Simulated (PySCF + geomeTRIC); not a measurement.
Species: CH$_{2}$NO, SMILES `N=C=[OH+]` (charge 1, multiplicity 1).

Problem. Give a relaxed geometry from PySCF + geomeTRIC with M06-2X/def2-TZVP.

Solution. This is not unique; one that fits is the end point of this relaxation (other conformers can exist; outside a Z-matrix the atoms follow the SMILES, hydrogens last).
Z-matrix (Å, degrees):
```
C
N 1 1.1366
O 1 1.2398 2 174.94
H 3 0.9810 1 117.16 2 179.99
H 2 1.0111 4 165.71 3 179.94
```
